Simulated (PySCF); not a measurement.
Family: O-capped tin trimers [(RSn)3O(OH)3(HCO2)3]+. Gas-phase values, no solvent. Each species was relaxed from one start; no search for lower structures was made at this level. In the def2 sets, heavy atoms carry core potentials.

The LUMO from two functionals at the same geometries (PBE0-D3(BJ)/def2-SVP), both in PySCF: PBE-D3(BJ)/def2-SVP and ωB97X-D3(BJ)/def2-SVP. 

```json
[
 {"species": "R = CH3", "PBE-D3(BJ)/def2-SVP (eV)": "-5.11"},
 {"species": "R = i-C3H7", "PBE-D3(BJ)/def2-SVP (eV)": "-5.01"},
 {"species": "R = CF3 ([(CF3Sn)3O(OH)3(HCO2)3]+)", "PBE-D3(BJ)/def2-SVP (eV)": "-6.03"},
 {"species": "R = CF3CH2 ([(CF3CH2Sn)3O(OH)3(HCO2)3]+)", "PBE-D3(BJ)/def2-SVP (eV)": "-5.48"}
]
```

Q: What does ωB97X-D3(BJ)/def2-SVP give for each?

A: 
- R = CH3: -2.03
- R = i-C3H7: -2.06
- R = CF3 ([(CF3Sn)3O(OH)3(HCO2)3]+): -3.14
- R = CF3CH2 ([(CF3CH2Sn)3O(OH)3(HCO2)3]+): -2.43
Over these rows, drawn at random from the members with no instability flagged (it was tested for open shells, ions and some series alone), PBE minus ωB97X-D3(BJ): mean -2.99 eV, from -3.07 eV to -2.89 eV.
